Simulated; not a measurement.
The numbers below are computed, except where a source is named.
All-electron atom: Ce2+ in [Xe] 4f1.5 5f0.5 (fractional occupations, a model configuration).

Code: a radial shooting solver on a logarithmic mesh with Libxc functionals. Model: scalar-relativistic Kohn-Sham, PBE, spin-polarised, spherical densities, finite nucleus; open shells are filled with parallel spins first (spin-orbit coupling, left out, can overturn this in heavy ions); Fermi nuclear charge, rms radius 4.8771 fm.

Energy parts (hartree):
total: -8859.2806
kinetic: 9389.1276
electron-nucleus: -21434.5025
Hartree: 3395.0828
exchange-correlation: -208.9885

Orbitals (lengths in bohr, moments of r in powers of bohr; r(max) is where P^2 peaks):
[
 {"orbital": "1s up", "occ.": "1", "eigenvalue (hartree)": "-1480.215", "<r^2>": "0.0008209", "<1/r>": "63.34", "r(max)": "0.01574"},
 {"orbital": "1s down", "occ.": "1", "eigenvalue (hartree)": "-1480.215", "<r^2>": "0.0008209", "<1/r>": "63.34", "r(max)": "0.01574"},
 {"orbital": "2s up", "occ.": "1", "eigenvalue (hartree)": "-237.3744", "<r^2>": "0.01306", "<1/r>": "14.60", "r(max)": "0.08907"},
 {"orbital": "2s down", "occ.": "1", "eigenvalue (hartree)": "-237.3744", "<r^2>": "0.01306", "<1/r>": "14.60", "r(max)": "0.08907"},
 {"orbital": "2p up", "occ.": "3", "eigenvalue (hartree)": "-212.6521", "<r^2>": "0.01041", "<1/r>": "13.83", "r(max)": "0.07168"},
 {"orbital": "2p down", "occ.": "3", "eigenvalue (hartree)": "-212.6522", "<r^2>": "0.01041", "<1/r>": "13.83", "r(max)": "0.07168"},
 {"orbital": "3s up", "occ.": "1", "eigenvalue (hartree)": "-51.44104", "<r^2>": "0.08871", "<1/r>": "5.300", "r(max)": "0.2546"},
 {"orbital": "3s down", "occ.": "1", "eigenvalue (hartree)": "-51.42795", "<r^2>": "0.08868", "<1/r>": "5.301", "r(max)": "0.2546"},
 {"orbital": "3p up", "occ.": "3", "eigenvalue (hartree)": "-43.57688", "<r^2>": "0.08874", "<1/r>": "5.018", "r(max)": "0.2492"},
 {"orbital": "3p down", "occ.": "3", "eigenvalue (hartree)": "-43.56384", "<r^2>": "0.08870", "<1/r>": "5.020", "r(max)": "0.2492"},
 {"orbital": "3d up", "occ.": "5", "eigenvalue (hartree)": "-32.40334", "<r^2>": "0.07580", "<1/r>": "4.760", "r(max)": "0.2052"},
 {"orbital": "3d down", "occ.": "5", "eigenvalue (hartree)": "-32.39321", "<r^2>": "0.07575", "<1/r>": "4.761", "r(max)": "0.2052"},
 {"orbital": "4s up", "occ.": "1", "eigenvalue (hartree)": "-10.76757", "<r^2>": "0.4593", "<1/r>": "2.208", "r(max)": "0.5934"},
 {"orbital": "4s down", "occ.": "1", "eigenvalue (hartree)": "-10.72850", "<r^2>": "0.4591", "<1/r>": "2.208", "r(max)": "0.5932"},
 {"orbital": "4p up", "occ.": "3", "eigenvalue (hartree)": "-8.20444", "<r^2>": "0.5195", "<1/r>": "2.035", "r(max)": "0.6196"},
 {"orbital": "4p down", "occ.": "3", "eigenvalue (hartree)": "-8.16475", "<r^2>": "0.5192", "<1/r>": "2.036", "r(max)": "0.6195"},
 {"orbital": "4d up", "occ.": "5", "eigenvalue (hartree)": "-4.51624", "<r^2>": "0.6475", "<1/r>": "1.772", "r(max)": "0.6534"},
 {"orbital": "4d down", "occ.": "5", "eigenvalue (hartree)": "-4.47579", "<r^2>": "0.6475", "<1/r>": "1.772", "r(max)": "0.6531"},
 {"orbital": "4f up", "occ.": "1.5", "eigenvalue (hartree)": "-0.67666", "<r^2>": "1.660", "<1/r>": "1.187", "r(max)": "0.7170"},
 {"orbital": "4f down", "occ.": "0", "eigenvalue (hartree)": "-0.64060", "<r^2>": "1.715", "<1/r>": "1.177", "r(max)": "0.7171"},
 {"orbital": "5s up", "occ.": "1", "eigenvalue (hartree)": "-2.00477", "<r^2>": "2.597", "<1/r>": "0.8684", "r(max)": "1.378"},
 {"orbital": "5s down", "occ.": "1", "eigenvalue (hartree)": "-1.97749", "<r^2>": "2.617", "<1/r>": "0.8641", "r(max)": "1.382"},
 {"orbital": "5p up", "occ.": "3", "eigenvalue (hartree)": "-1.36905", "<r^2>": "3.464", "<1/r>": "0.7441", "r(max)": "1.552"},
 {"orbital": "5p down", "occ.": "3", "eigenvalue (hartree)": "-1.34718", "<r^2>": "3.496", "<1/r>": "0.7396", "r(max)": "1.558"},
 {"orbital": "5f up", "occ.": "0.5", "eigenvalue (hartree)": "-0.20723", "<r^2>": "45.45", "<1/r>": "0.1920", "r(max)": "5.866"}
]

The highest occupied level is 5f up at -5.639 eV. The configuration is held as typed, so some empty levels lie below it. The density falls to 0.001 e/bohr^3 at r = 3.68 bohr.

Cost: the run behind this took 0.39 s on one thread (processor not recorded).
